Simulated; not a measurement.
`BOC(F)B[SiH3]` and `FC([SiH3])B[SiH3]` differ in one atom or group.

PBE0-D4/def2-TZVP geometries, multiplicity 1. Each molecule was computed in one conformer, which needn't be the lowest.

```json
{"property": "size of the dipole moment (PBE/def2-TZVPP) / D", "`BOC(F)B[SiH3]`": "1.40"}
{"property": "HOMO energy (ωB97M-V/def2-TZVPP) / eV", "`BOC(F)B[SiH3]`": "-10.68"}
{"property": "HOMO–LUMO gap (ωB97M-V/def2-TZVPP) / eV", "`BOC(F)B[SiH3]`": "10.06"}
{"property": "HOMO–LUMO gap (B3LYP/def2-TZVPP) / eV", "`BOC(F)B[SiH3]`": "5.46"}
{"property": "HOMO energy (PBE0/def2-TZVPP) / eV", "`BOC(F)B[SiH3]`": "-8.47"}
{"property": "HOMO–LUMO gap (PBE0/def2-TZVPP) / eV", "`BOC(F)B[SiH3]`": "5.84"}
```

(1) Give the same properties after the change, and the shifts. (Estimate.)

## Answers

(1) The program gave:
```csv
property,`FC([SiH3])B[SiH3]`,shift
size of the dipole moment (PBE/def2-TZVPP) / D,1.22,-0.18
HOMO energy (ωB97M-V/def2-TZVPP) / eV,-10.48,0.20
HOMO–LUMO gap (ωB97M-V/def2-TZVPP) / eV,10.53,0.47
HOMO–LUMO gap (B3LYP/def2-TZVPP) / eV,6.02,0.56
HOMO energy (PBE0/def2-TZVPP) / eV,-8.27,0.20
HOMO–LUMO gap (PBE0/def2-TZVPP) / eV,6.39,0.55
```

With PBE0 the HOMO rises by 0.20 eV and the LUMO rises by 0.74 eV, so the gap widens by about 0.54 eV. PBE moves the HOMO by 0.22 eV and ωB97M-V by 0.20 eV. Dipoles are sizes alone; their direction can turn.

B3LYP here is the variant with VWN-RPA as its local correlation; programs differ in this.

Positive LUMOs are unbound, so they and the gaps depend on the basis.

Wall times of runs on species here (13 atoms): PBE0-D4/def2-TZVPP single point (2 runs), 4.1 to 4.2 s each; wB97M-V/def2-TZVPP single point (2 runs), 15 to 16 s each; PBE0-D4/def2-TZVP relaxation (2 runs), 67 to 98 s each. They ran on 4 threads of Arm Neoverse V1 or Intel Xeon Platinum 8259CL. The hosts were shared with other jobs. The program was a development build.
